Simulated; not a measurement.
Reactions of `[CH3][Ge]([CH3])([CH3])[CH3]`.

Computed with an electronic-structure code on PBE0-D4/def2-TZVP structures; ΔE is electronic, products minus reactants. CCSD(T)/CBS adds triple-zeta CCSD(T) − MP2 to the extrapolated MP2 energy (def2 sets, frozen cores). This one scheme is used for every species. Functionals use def2-TZVPP. B3LYP here is the variant with VWN-RPA as its local correlation; programs differ in this. For As, Br, Ge outer-core shells are correlated without core-valence functions, which leaves a few kJ/mol of doubt a bond. Scalar relativity is left out up to krypton. One conformer a species, not always the lowest. Close contacts that the SMILES don't draw, and that count in the energies: O···B 1.68 Å in `BCO`.

```json
{"reaction": "`[CH3][Ge]([CH3])([CH3])[CH3]` + `N#CC=O` → `[CH3][Ge]([CH3])([CH3])[C]#N` + `CC=O`", "B3LYP-D4 (kcal/mol)": "-17.1", "CCSD(T)/CBS(def2) (kcal/mol)": "-17.6"}
{"reaction": "`[CH3][Ge]([CH3])([CH3])[CH3]` + `[OH][AlH][SH]` → `C[O][AlH][SH]` + `[CH3][GeH]([CH3])[CH3]`", "B3LYP-D4 (kcal/mol)": "19.7", "CCSD(T)/CBS(def2) (kcal/mol)": "22.5"}
{"reaction": "`[CH3][Ge]([CH3])([CH3])[CH3]` + `O[Si](O)(O)O` → `[CH3][GeH]([CH3])[CH3]` + `CO[Si](O)(O)O`", "B3LYP-D4 (kcal/mol)": "21.3", "CCSD(T)/CBS(def2) (kcal/mol)": "23.7"}
{"reaction": "`[CH3][Ge]([CH3])([CH3])[CH3]` + `ClC1(Br)C[SiH2]1` → `[CH3][Ge]([CH3])([CH3])[Br]` + `CC1(Cl)C[SiH2]1`", "B3LYP-D4 (kcal/mol)": "-35.5", "CCSD(T)/CBS(def2) (kcal/mol)": "-35.2"}
{"reaction": "`[CH3][Ge]([CH3])([CH3])[CH3]` + `N#CC1=CCCCC1` → `[CH3][Ge]([CH3])([CH3])[C]#N` + `CC1=CCCCC1`", "B3LYP-D4 (kcal/mol)": "-2.8", "CCSD(T)/CBS(def2) (kcal/mol)": "-4.3"}
{"reaction": "`[CH3][Ge]([CH3])([CH3])[CH3]` + `OB1CC1Br` → `[CH3][Ge]([CH3])([CH3])[Br]` + `CC1CB1O`", "B3LYP-D4 (kcal/mol)": "-30.4", "CCSD(T)/CBS(def2) (kcal/mol)": "-30.3"}
{"reaction": "`[CH3][Ge]([CH3])([CH3])[CH3]` + `O[AsH][SiH3]` → `CO[AsH][SiH3]` + `[CH3][GeH]([CH3])[CH3]`", "B3LYP-D4 (kcal/mol)": "18.4", "CCSD(T)/CBS(def2) (kcal/mol)": "20.5"}
{"reaction": "`[CH3][Ge]([CH3])([CH3])[CH3]` + `CB(O)S` → `COB(C)S` + `[CH3][GeH]([CH3])[CH3]`", "B3LYP-D4 (kcal/mol)": "17.8", "CCSD(T)/CBS(def2) (kcal/mol)": "19.7"}
{"reaction": "`[CH3][Ge]([CH3])([CH3])[CH3]` + `[SiH3]C1(Cl)C[SiH2]1` → `[CH3][Ge]([CH3])([CH3])[Cl]` + `CC1([SiH3])C[SiH2]1`", "B3LYP-D4 (kcal/mol)": "-32.1", "CCSD(T)/CBS(def2) (kcal/mol)": "-31.8"}
{"reaction": "`[CH3][Ge]([CH3])([CH3])[CH3]` + `BCO` → `BCOC` + `[CH3][GeH]([CH3])[CH3]`", "B3LYP-D4 (kcal/mol)": "14.3", "CCSD(T)/CBS(def2) (kcal/mol)": "17.7"}
```

Largest T1 diagnostic: 0.016, for `N#CC=O`.

Wall times of runs on species here (5 to 19 atoms): PBE0-D4/def2-TZVPP single point (25 runs), 0.75 to 12 s each on 2 to 4 threads, plus one NVIDIA H100 GPU for 5 of the runs; B3LYP-D4/def2-TZVPP single point (25 runs), 1 to 20 s each on 2 to 4 threads, plus one NVIDIA H100 GPU for 5 of the runs; CCSD(T)/def2-TZVPP single point (25 runs), 6 s to 10 min each on 2 to 4 threads, plus one NVIDIA H100 GPU for 8 of the runs; PBE0-D4/def2-TZVP vibrational analysis (18 runs), 21 s to 13 min each on 2 to 4 threads, plus one NVIDIA H100 GPU for 3 of the runs. They ran on various AMD EPYC, Arm Neoverse and Intel Xeon processors (where recorded). Some hosts and some GPUs were shared, so the times are rough. The program was a development build.
